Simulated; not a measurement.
**One elementary step**

Start structure (GeH$_{4}$, singlet), relaxed at PBE0-D4/def2-TZVP:

Ge1  (-0.625, -0.687, -0.295)
H2  (0.689, -0.522, -1.171)
H3  (0.630, 0.478, 0.767)
H4  (0.375, -0.084, 1.260)
H5  (-1.068, 0.815, -0.560)
(Å)

The step: GeH₂ + H₂ → GeH₂ + H₂; bonds formed: Ge1–H4, H2–H3; bonds broken: Ge1–H2, H3–H4. Basis: def2-TZVPP and def2-QZVPP; cores frozen in the correlated methods. Filled d shells of the heavier atoms are correlated. The def2 sets are not built for correlating such inner shells, so the correlated values are less sure here. Extrapolation: Hartree–Fock as exp(−7.88 √X), correlation as X^−2.97. Energies below are by CCSD(T) at an estimated basis limit (MP2 extrapolated from triple and quadruple zeta, plus CCSD(T) − MP2 in triple zeta).

Q: What are the electronic barrier and the energy of the step, from the start structure to the end structure? (Judge from chemistry; the value comes from the calculation.)

A: The calculation gives: Barrier 0.513 eV; step energy 0.000 eV (both ends alike: a degenerate step); reverse barrier, their difference, 0.513 eV. Barrier and step energy count from the start structure, the reverse barrier from the end structure.

The saddle point: One imaginary mode of 1351i cm⁻¹.
| pair | start (Å) | saddle (Å) | end (Å) |
| --- | --- | --- | --- |
| Ge1–H4 | 1.95 | 1.70 | 1.59 |
| H2–H3 | 2.18 | 1.10 | 0.79 |
| Ge1–H2 | 1.59 | 1.70 | 1.95 |
| H3–H4 | 0.79 | 1.10 | 2.18 |

Zero-point energy (harmonic, PBE0-D4): ZPE is 0.740 eV at the start and 0.698 eV at the saddle, so the barrier goes from 0.513 to 0.471 eV.

The T1 diagnostic stays at or below 0.014.

For scale, one of the runs: CCSD(T)/def2-TZVPP, 104 basis functions (an equivalent command: `dft run in.yaml --threads 2`). The run took about 2.3 s on 2 CPU threads (shared host).
